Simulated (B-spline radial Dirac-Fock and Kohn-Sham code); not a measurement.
**Magnetic form factor of the 4d shell of Po⁴³⁺**

System: Po⁴³⁺, configuration [Kr] 4d5.

Calculated with an atomic code on a B-spline grid, using relativistic Hartree-Fock (Dirac-Fock) wave functions, averaged over the configuration. ⟨j_K⟩ is the integral of the 4d radial density with the spherical Bessel function j_K(4πsr), s = sin θ/λ.

```
s (Å⁻¹)    ⟨j0⟩    ⟨j2⟩    ⟨j4⟩
      0  1.0000  0.0000  0.0000
   0.05  0.9974  0.0011  0.0000
    0.1  0.9895  0.0042  0.0000
   0.15  0.9764  0.0094  0.0000
    0.2  0.9584  0.0165  0.0001
   0.25  0.9357  0.0254  0.0002
    0.3  0.9086  0.0359  0.0005
   0.35  0.8774  0.0478  0.0009
    0.4  0.8426  0.0609  0.0015
   0.45  0.8046  0.0750  0.0023
    0.5  0.7639  0.0897  0.0034
    0.6  0.6764  0.1202  0.0066
    0.7  0.5840  0.1501  0.0114
    0.8  0.4909  0.1776  0.0180
    0.9  0.4005  0.2010  0.0263
      1  0.3160  0.2190  0.0363
    1.1  0.2398  0.2308  0.0475
    1.2  0.1734  0.2361  0.0597
    1.4  0.0733  0.2279  0.0846
    1.6  0.0155  0.1995  0.1066
```

Radial moments of the shell: ⟨r²⟩ = 0.1436, ⟨r⁴⟩ = 0.03014, ⟨r⁶⟩ = 0.008312 in powers of bohr.
